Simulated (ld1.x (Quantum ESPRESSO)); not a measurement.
**Pseudopotential generation for thulium: RRKJ, PBE, scalar-relativistic.**

thulium (Tm), norm-conserving RRKJ (Kleinman–Bylander form), made with ld1.x (Quantum ESPRESSO) 7.5 (PBE, scalar-relativistic). Core [Kr], reference 4d10 4f13 5s2 5p6 5d0 6s0.5 6p0 (charge +1.5). Waves: 5s (bound): rc 1.55 bohr; 4d (bound): rc 0.80 bohr; 4f (bound): rc 0.75 bohr; 5p (bound): rc 2.25 bohr. Local part: the p channel. Core correction: none.

Occupied shells without a wave of their own: 6s. They enter only through the test configuration that unscreens the potential.

All-electron outer shells of the reference configuration (PBE, scalar-relativistic, ld1.x):

```tsv
shell	level (eV)	outermost node (bohr)	outermost maximum (bohr)
4s	-453.25	0.26	0.46
4p	-336.70	0.26	0.49
4d	-182.02	0.24	0.50
5s	-63.93	0.59	1.10
5p	-37.42	0.63	1.26
4f	-13.52	–	0.50
6s	-12.08	1.48	3.01
5d	-9.89	0.72	1.92
6p	-7.97	1.79	3.87
```

Problem. Does the generator finish with these settings?

Solution. No. ld1.x (Quantum ESPRESSO) 7.5 stopped with "compute_phi: phi has nodes before r_c": the RRKJ expansion in Bessel functions gave a pseudo-wave with a node inside its radius. Before that it printed "This function has    1 nodes for 0 < r <    1.554".

Cost: the calculation behind this lasted 0.7 s of wall time on one thread (processor not recorded).
